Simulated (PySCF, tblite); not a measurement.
Isomers of C7H9FOSi, one GFN2-xTB conformer each. Single-point energies are computed at PBE0/pcSseg-1 (PySCF, gas phase, no added dispersion term), electronic only.

```json
{"SMILES": "FCc1cccc(O[SiH3])c1", "GFN2-xTB relative energy (kJ/mol)": "87.1"}
{"SMILES": "C#CC1=COCC[C@H](F)[SiH2]1", "GFN2-xTB relative energy (kJ/mol)": "479.3"}
{"SMILES": "CO[Si@H](F)c1ccccc1", "GFN2-xTB relative energy (kJ/mol)": "0.0"}
{"SMILES": "C=C1[C@@H](C#CC)[C@H]1O[SiH2]F", "GFN2-xTB relative energy (kJ/mol)": "226.8"}
```

Conformers: `[F:1][CH2:2][c:3]1[cH:4][cH:5][cH:6][c:7]([O:8][SiH3:9])[cH:10]1` with F1–C2–C3–C4 -177°, C6–C7–O8–Si9 180°; `[CH:1]#[C:2][C:3]1=[CH:4][O:5][CH2:6][CH2:7][C@H:8]([F:9])[SiH2:10]1` with C3–C4–O5–C6 4°, C4–O5–C6–C7 -69°, O5–C6–C7–C8 106°, C6–C7–C8–F9 74°; `[CH3:1][O:2][Si@H:3]([F:4])[c:5]1[cH:6][cH:7][cH:8][cH:9][cH:10]1` with C1–O2–Si3–F4 -54°, O2–Si3–C5–C6 -13°; `[CH2:1]=[C:2]1[C@@H:3]([C:4]#[C:5][CH3:6])[C@H:7]1[O:8][SiH2:9][F:10]` with C3–C7–O8–Si9 26°, C7–O8–Si9–F10 162°.

**Question.** What does PBE0/pcSseg-1 give for the same structures?

**Answer.** 
```json
{"SMILES": "CO[Si@H](F)c1ccccc1", "PBE0/pcSseg-1 E (Eh)": "-736.13846", "PBE0/pcSseg-1 (kJ/mol)": "0.0", "GFN2-xTB (kJ/mol)": "0.0", "point group": "C1"}
{"SMILES": "FCc1cccc(O[SiH3])c1", "PBE0/pcSseg-1 E (Eh)": "-736.05389", "PBE0/pcSseg-1 (kJ/mol)": "222.0", "GFN2-xTB (kJ/mol)": "87.1", "point group": "near Cs"}
{"SMILES": "C=C1[C@@H](C#CC)[C@H]1O[SiH2]F", "PBE0/pcSseg-1 E (Eh)": "-735.98538", "PBE0/pcSseg-1 (kJ/mol)": "401.9", "GFN2-xTB (kJ/mol)": "226.8", "point group": "C1"}
{"SMILES": "C#CC1=COCC[C@H](F)[SiH2]1", "PBE0/pcSseg-1 E (Eh)": "-735.93394", "PBE0/pcSseg-1 (kJ/mol)": "537.0", "GFN2-xTB (kJ/mol)": "479.3", "point group": "C1"}
```

Both levels put the same isomer lowest; measured from each level's own lowest isomer, the values differ by up to 175.1 kJ/mol (C=C1[C@@H](C#CC)[C@H]1O[SiH2]F: 226.8 against 401.9). As drawn, the lowest has an aromatic ring, an Si–O bond and an Si–F bond, which the highest lacks; the highest has a C≡C bond and a C=C bond outside aromatic rings, which the lowest lacks.

**Question.** Which frontier levels, dipoles and rotational constants go with these structures?

**Answer.** 
| SMILES | HOMO (eV, PBE0/pcSseg-1) | LUMO (eV) | dipole (D) | A, B, C (MHz) |
| --- | --- | --- | --- | --- |
| CO[Si@H](F)c1ccccc1 | -7.47 | -0.73 | 1.34 | 2561, 674.7, 555.6 |
| FCc1cccc(O[SiH3])c1 | -6.73 | -0.30 | 0.95 | 1560, 788.1, 528.6 |
| C=C1[C@@H](C#CC)[C@H]1O[SiH2]F | -7.19 | -0.56 | 3.18 | 1171, 941.3, 608.6 |
| C#CC1=COCC[C@H](F)[SiH2]1 | -6.55 | -0.74 | 1.45 | 1832, 866.5, 628.9 |

**Question.** What happens when harmonic zero-point energies from GFN2-xTB frequencies are added?

**Answer.** 
```
                        SMILES  ZPE (kJ/mol)  electronic (kJ/mol)  with ZPE (kJ/mol)
           CO[Si@H](F)c1ccccc1         369.1                  0.0                0.0
           FCc1cccc(O[SiH3])c1         355.7                222.0              208.6
C=C1[C@@H](C#CC)[C@H]1O[SiH2]F         353.0                401.9              385.8
     C#CC1=COCC[C@H](F)[SiH2]1         358.1                537.0              525.9
```

The zero-point energies span 16.1 kJ/mol. The order is unchanged.

Wall time of the runs with 19 atoms in the input: PBE0/pcSseg-1 NMR shielding in PySCF (4 runs), 43 to 98 s each. They ran on one thread of Arm Neoverse N1 or Arm Neoverse V1. The times give a sense of scale. The hosts were shared, so the times are rough.
